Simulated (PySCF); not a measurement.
A species of formula C5H15OPSi has this rotational fingerprint, computed with PBE0/pcSseg-1 in PySCF (dipole) on a GFN2-xTB geometry, gas phase:

| Quantity | Value |
| --- | --- |
| Rotational constants | A = 2288, B = 856.2, C = 669.9 MHz |
| Dipole components | \|μa\| = 2.02 D, \|μb\| = 0.54 D, \|μc\| = 0.30 D |
| Inertial defect | -56.68 u·Å² |
| κ | -0.77 |

Question: Which structure is it? (One computed conformer of each.)
A. `[CH3:1][CH:2]([CH3:3])[P:4]([CH2:5][OH:6])[CH2:7][SiH3:8]` with C1–C2–P4–C5 168°, C2–P4–C5–O6 -167°, P4–C5–O6–H -62°, C2–P4–C7–Si8 153°
B. `[CH3:1][CH2:2][CH2:3][CH2:4][Si@H:5]([PH2:6])[O:7][CH3:8]` with C1–C2–C3–C4 180°, C2–C3–C4–Si5 -177°, C3–C4–Si5–P6 48°, C4–Si5–P6–H 152° and 59°, C4–Si5–O7–C8 -58°
C. `[CH3:1][CH2:2][P:3]([CH2:4][SiH3:5])[CH2:6][O:7][CH3:8]` with C1–C2–P3–C4 71°, C2–P3–C4–Si5 160°, C2–P3–C6–O7 -60°, P3–C6–O7–C8 179°

Answer: A. It is CC(C)P(CO)C[SiH3], an asymmetric top, point group C1. The candidates at the same level (rigid rotor, commonest isotopes):

```tsv
SMILES	A (MHz)	B (MHz)	C (MHz)	μa (D)	μb (D)	μc (D)	Δ (u·Å²)	point group	rotor
CCCC[Si@H](P)OC	1605	733.7	585.9	0.54	1.54	1.34	-141.12	C1	asymmetric top
CCP(C[SiH3])COC	1353	1089	704.7	0.23	1.65	0.50	-120.27	C1	asymmetric top
CC(C)P(CO)C[SiH3]	2288	856.2	669.9	2.02	0.54	0.30	-56.68	C1	asymmetric top
```

`CCCC[Si@H](P)OC` has A 30 % too low; `CCP(C[SiH3])COC` has A 41 % too low. No structure here is proved a minimum.

Cost: 3 timed runs behind this (PBE0/pcSseg-1 NMR shielding; inputs of 23 atoms) took 50 s to 2.7 min of wall time each, on one thread of Arm Neoverse V1 (where recorded). Some hosts were shared with other jobs.
